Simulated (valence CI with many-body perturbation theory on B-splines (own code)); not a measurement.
The numbers below are computed, except where a source is named.
# Db41+: input, log and results

Level of theory: configuration interaction combined with many-body perturbation theory (CI+MBPT): four valence electrons over a frozen Dirac-Fock core [Kr] 4d10 4f14, a basis of 11 s, 11 p, 9 d, 7 f, 5 g, 2 h, 1 i functions for each j, with the one-electron correlation potential Σ1 (screened to all orders), the two-electron term Σ2, the three-electron term Σ3, Breit, model QED; selected single and double excitations, second order for the rest (own B-spline code, finite nucleus).

Command, and the settings that its task file holds:

```sh
python run_cv.py task.json out
```

```
atom Db  Z=105  mass_number=268  rms_radius_fm=5.9599
core [Kr] 4d10 4f14
valence 5s2 5p2
avg = 1
basis = L
breit = 1
cap = 40000
capref = 1200
cscale = 1
de = 0.0
dress = 0
eps = 2e-08
h = 0.27
hh = 1
l2 = 3
lcore = 6
maxit = 60
n2 = 5
natural = 1
nlev = 60
nno = [7, 7, 6, 5, 4, 2, 1]
nroot = 26
nsp = [4, 4, 3, 2, 1, 0, 0]
pt2 = 1
qed = 1
rpa = 1
s1 = 1
s2 = 1
s3 = 1
screen = 1
tol = 2e-05
```

It took 82 s on 1 thread of Arm Neoverse V2, with other jobs on the host.

Log. The first blocks belong to the next ion, which gives the ionisation energy. Fields: 2J, parity (1 odd), roots, reference size, generating configurations, candidates as configurations/state functions, variational space P, stored matrix elements, Davidson steps; e2 is the range of second-order energies in hartree. The first line gives the box (bohr), its intervals, the orbitals and the steps of their self-consistent field. Window is the range of levels sought, series limit the energy at which the first omitted orbital would enter, core excitation an estimate of the first excitation out of the core, left out the lowest levels not solved, and shifts from estimates the range by which levels moved from their first estimate, all in cm⁻¹.

```
rmax 4.5 intervals 58 orbitals 81 references ['5s2 5p2', '5s 5p3', '5s2 5p 5d', '5s2 5p 5f', '5p4'] scf 4 t 1.6
2J=1 par=1 roots 2 ref 33 generators 3 cand 4038/5970 P 1603/2360 nnz 0 it 5
2J=1 par=1 roots 2 ref 33 generators 8 cand 4904/7620 P 2086/3113 nnz 1.7e+06 it 4
   second order: generators 14 cand 6850/10377 e2 -0.00001 -0.00000
reference levels 680, estimated 16, window 2484158 1/cm; series limit 8304149, core excitation 3105197
2J=0 par=0 roots 2 ref 33 generators 5 cand 9944/15975 P 2280/3202 nnz 1.4e+06 it 4
2J=0 par=0 roots 2 ref 33 generators 8 cand 13102/22089 P 3036/4365 nnz 2.2e+06 it 4
   second order: generators 13 cand 23023/44703 e2 -0.00003 -0.00001
2J=2 par=0 roots 2 ref 65 generators 3 cand 8973/31197 P 2607/7975 nnz 7.9e+06 it 4
2J=2 par=0 roots 2 ref 65 generators 9 cand 20310/92648 P 3703/11457 nnz 1.5e+07 it 5
   second order: generators 15 cand 26063/122068 e2 -0.00005 -0.00004
2J=4 par=0 roots 2 ref 95 generators 5 cand 14815/73202 P 2497/7998 nnz 9.2e+06 it 4
2J=4 par=0 roots 2 ref 95 generators 11 cand 19198/101484 P 3606/12107 nnz 2e+07 it 5
   second order: generators 21 cand 29719/197195 e2 -0.00006 -0.00005
2J=4 par=1 roots 3 ref 76 generators 4 cand 13337/53791 P 2291/7999 nnz 6.8e+06 it 4
2J=4 par=1 roots 3 ref 76 generators 13 cand 27931/172377 P 5070/19300 nnz 3.5e+07 it 5
   second order: generators 21 cand 26634/170025 e2 -0.00007 -0.00004
2J=2 par=1 roots 2 ref 63 generators 3 cand 8787/26155 P 2938/8000 nnz 7.6e+06 it 4
2J=2 par=1 roots 2 ref 63 generators 11 cand 21423/96179 P 4183/12069 nnz 1.6e+07 it 5
   second order: generators 18 cand 31109/150974 e2 -0.00006 -0.00005
left out: unestimated 3617689, estimated 2861414, shifts from estimates 0 to 55
operators 6.0
```

The Davidson iterations converged.

The last digits are not significant, and no measured levels were compared; by estimate large intervals hold to a few tenths of a per cent, small ones and those within an open d or f shell to about a per cent. The list stops below the first excitations out of the core. The start configuration was taken from a lighter ion of the sequence.

```
Valence energy                            : -272.3401 hartree
Ionisation energy                         : 1735.2 eV
Reference configurations for the orbitals : 5s2 5p2, 5s 5p3, 5s2 5p 5d, 5s2 5p 5f, 5p4
Radial orbitals                           : 81
Box radius                                : 4.487 bohr
Largest variational space                 : 19300
Lowest levels                             : (5s^2 5p1/2^2) J=0 0, (5s^2 5p1/2 5p3/2) J=1 1369800, (5s^2 5p1/2 5p3/2) J=2 1395700, (5s 5p1/2^2 5p3/2) J=2 2141100, (5s 5p1/2^2 5p3/2) J=1 2227900 cm⁻¹
```

Levels are named by their leading jj configuration (3d3/2^4 stands for four electrons in 3d with j = 3/2), which in mixed levels can hold well under half, so a name can repeat and another be missing.
